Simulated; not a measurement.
Results of a calculation; reference values are marked as such.
U II, 91 electrons, occupied as [Rn] 5f3 7s2 (the NIST ground configuration). Code: a radial shooting solver on a logarithmic mesh with Libxc functionals. Model: non-relativistic Kohn-Sham, Tao-Mo meta-GGA, spin-unpolarised, spherical densities, point nucleus; meta-GGA in the generalised Kohn-Sham scheme; relativity is left out, which matters for an element this heavy.

Local quantities along the radius. ELF = 1/(1 + alpha^2) is the electron localisation function; alpha = (tau - tau_W)/tau_unif compares the Pauli kinetic energy density with that of the uniform gas.

r (bohr)	ELF	alpha
0.001674	0.999	0.03038
0.001965	0.999	0.03266
0.002306	0.999	0.03555
0.002706	0.998	0.03927
0.003176	0.998	0.04414
0.003727	0.997	0.05064
0.004373	0.996	0.05951
0.005132	0.995	0.07189
0.006022	0.992	0.08968
0.007067	0.987	0.1160
0.008294	0.976	0.1563
0.009733	0.954	0.2198
0.01142	0.906	0.3221
0.0134	0.808	0.4867
0.01573	0.647	0.7383
0.01846	0.468	1.065
0.02166	0.354	1.349
0.02542	0.339	1.396
0.02983	0.419	1.178
0.035	0.557	0.8925
0.04108	0.671	0.7009
0.04821	0.708	0.6420
0.05657	0.656	0.7237
0.06639	0.524	0.9538
0.0779	0.402	1.220
0.09142	0.403	1.218
0.1073	0.527	0.9465
0.1259	0.653	0.7284
0.1477	0.662	0.7153
0.1734	0.510	0.9809
0.2035	0.337	1.404
0.2388	0.385	1.264
0.2802	0.600	0.8166
0.3288	0.722	0.6211
0.3859	0.679	0.6878
0.4528	0.447	1.113
0.5314	0.260	1.689
0.6236	0.404	1.214
0.7318	0.664	0.7109
0.8588	0.684	0.6803
1.008	0.503	0.9941
1.183	0.317	1.469
1.388	0.349	1.366
1.629	0.553	0.8991
1.911	0.660	0.7174
2.243	0.541	0.9212
2.632	0.237	1.794
3.089	0.099	3.011
3.625	0.203	1.979
4.253	0.715	0.6321
4.991	0.954	0.2187
5.858	0.993	0.08503
6.874	0.998	0.03905
8.067	1.000	0.02095
9.466	1.000	0.01356
11.11	1.000	0.01132

On this mesh the ELF has minima near r = 0.025, 0.078, 0.20, 0.53, 1.2, 3.1 bohr, which separate the shells, and maxima near 0.048 (0.71), 0.15 (0.66), 0.33 (0.72), 0.86 (0.68), 1.9 (0.66).

Self-consistent cycle (total energy in hartree, residual of the potential): 1: -25664.65594, 6e+00; 2: -25665.62013, 4e+00; 3: -25665.88461, 7e-01; 4: -25665.88802, 4e-02; 5: -25665.88812, 1e-02; 6: -25665.88814, 4e-04; 7: -25665.88814, 6e-04; 8: -25665.88814, 3e-05; 9: -25665.88814, 7e-06.

Cost: the calculation behind this needed 0.17 s on one thread of Arm Neoverse N1. The host was shared with other jobs.
